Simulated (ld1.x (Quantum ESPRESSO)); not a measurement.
actinium: excitation energies, all-electron against TM

| Quantity | Value |
| --- | --- |
| Element | actinium |
| Generator | ld1.x (Quantum ESPRESSO) 7.5 |
| Type | norm-conserving Troullier–Martins (Kleinman–Bylander form) |
| Functional | PBE |
| Relativity | fully relativistic |
| Frozen core | [Xe] 4f14 5d10 6s2 |
| Valence charge | 9 |
| Reference configuration | 6p6 6d1 7s2 7p0 |
| Partial waves | 7s (bound): rc 2.90 bohr; 6p (bound): rc 2.80 bohr; 5f channel at 0.35 Ry: rc 2.40 bohr; 6d (bound): rc 3.10 bohr |
| Local potential | the d channel |
| Core correction | none |

Open shells are filled in proportion to 2j + 1 (rel_dist='average').

Energies are relative to the spin-unpolarised reference configuration 6p6 6d1 7s2 7p0; without spin polarisation the order of configurations can differ from experiment. The d channel is local and has no spin–orbit splitting in the pseudo-atom.

```csv
valence configuration,charge,ΔE all-electron (eV),error AE − PS (meV)
6p6 6d1 7s0 7p0,+2,17.499,+16
6p6 6d0 7s0 7p0,+3,34.527,+77
6p6 6d0 7s2 7p1,0,1.350,+12
6p6 6d1 7s0 7p2,0,5.709,+97
6p6 6d2 7s0 7p0,+1,7.573,-15
6p6 6d1 7s1.5 7p0,+0.5,2.539,-7.1
```

Task: What are ΔE and the potential's error for 6p6 6d1 7s1 7p0?

Result: ΔE = 6.260 eV all-electron; the error (AE − PS) is -19 meV.

Note: ghost state, extra bound levels that the all-electron valence spectrum of the same l lacks: s at -5.8 eV. A true bound ghost makes a file unfit for plane-wave use.

Timing: the run behind this took 3 s on one thread (processor not recorded).
